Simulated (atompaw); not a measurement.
**Building the PAW (atompaw) potential for Ce (Z = 58) (PBE, scalar-relativistic).**

atompaw 4.2.0.5 input, output lines left out:

```
Ce 58
GGA-PBE scalarrelativistic loggrid 2001 logderivrange -5 5 251
6 6 5 4 0 0
6 1 0
5 2 1
4 3 1
0 0 0
c
c
c
c
v
v
c
c
c
v
v
c
c
v
c
2
2.50 2.10 2.10 1.60
n
n
y
1.15
n
custom polynom2 7 10 vanderbiltortho sinc
bessel
1.80
2.40
2.50
2.50
2.50
2.50
```

Q: Does the generator finish with these settings?

A: Yes, a potential is produced.

Q: Estimate the cutoffs (Ry, on a coarse ladder) from which the occupation-weighted sum of valence levels, in a spherical-Bessel basis at the reference potential, stays within 10 and 1 mRy of its value at 400 Ry.

A: 30 Ry and 70 Ry.

Q: What does a ghost test show?

A: No extra level below or beside the all-electron valence levels (s, p, d, f tested). The logarithmic derivative shows an extra or strongly shifted pseudo pole above the reference energy (s near 1.71 Ry).

Q: Is the overlap operator S = 1 + Σ q|β⟩⟨β| positive definite (Bessel basis up to 400 Ry)?

A: Yes: its lowest eigenvalue is 0.29 (s channel).

Q: Which valence shell sets the plane-wave cutoff?

A: 5p: its level needs 40 Ry to come within 1 mRy, against 30 Ry for 5d.

Time and hardware: the atompaw run behind this took 8.6 s on one thread (processor not recorded).
